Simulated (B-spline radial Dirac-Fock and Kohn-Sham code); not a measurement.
# Compton profile of Pa²⁰⁺

System: the Pa²⁰⁺ ion, [Xe] 4f14 5d3.

Calculated with a B-spline atomic structure program, using the impulse approximation on relativistic Hartree-Fock (Dirac-Fock) wave functions, averaged over the configuration. pz is in atomic units of momentum; subshell profiles are per electron, for a selection of subshells; open shells are spread over both j values by their weights.

```csv
pz,J total,J 5s1/2,J 5p3/2,J 5d5/2
1.6,4.084,0.110,0.137,0.126
1.8,3.973,0.0922,0.128,0.123
2,3.853,0.0761,0.117,0.119
2.5,3.527,0.0466,0.0858,0.105
3,3.203,0.0320,0.0565,0.0833
4,2.681,0.0268,0.0218,0.0397
5,2.328,0.0243,0.0144,0.0151
7,1.750,0.00893,0.0116,0.00752
10,1.057,0.00342,0.00253,0.00438
15,0.5274,0.00146,0.00139,0.000641
20,0.3009,0.000357,0.000554,0.000522
30,0.1206,0.000237,0.000101,0.000221
40,0.05807,6.17e-05,8.75e-05,5.68e-05
60,0.01910,9.96e-06,2.56e-05,4.17e-06
100,0.004483,6.06e-06,1.81e-06,< 1e-6
```

Q: What is the peak value J(0), and which subshell contributes most to it?

A: J(0) = 4.496. The 5p3/2 subshell gives the largest part, 14 %.

Mean momentum ⟨p⟩ by subshell (a.u.): 1s1/2 109, 2s1/2 38.8, 2p1/2 50.3, 2p3/2 40.8, 3s1/2 19.3, 3p1/2 22.9, 3p3/2 20.1, 3d3/2 24.1, 3d5/2 23.2, 4s1/2 10.3, 4p1/2 11.6, 4p3/2 10.4, 4d3/2 11.7, 4d5/2 11.4, 4f5/2 12.4, 4f7/2 12.3, 5s1/2 5.42, 5p1/2 5.89, 5p3/2 5.43, 5d3/2 5.77, 5d5/2 5.64.
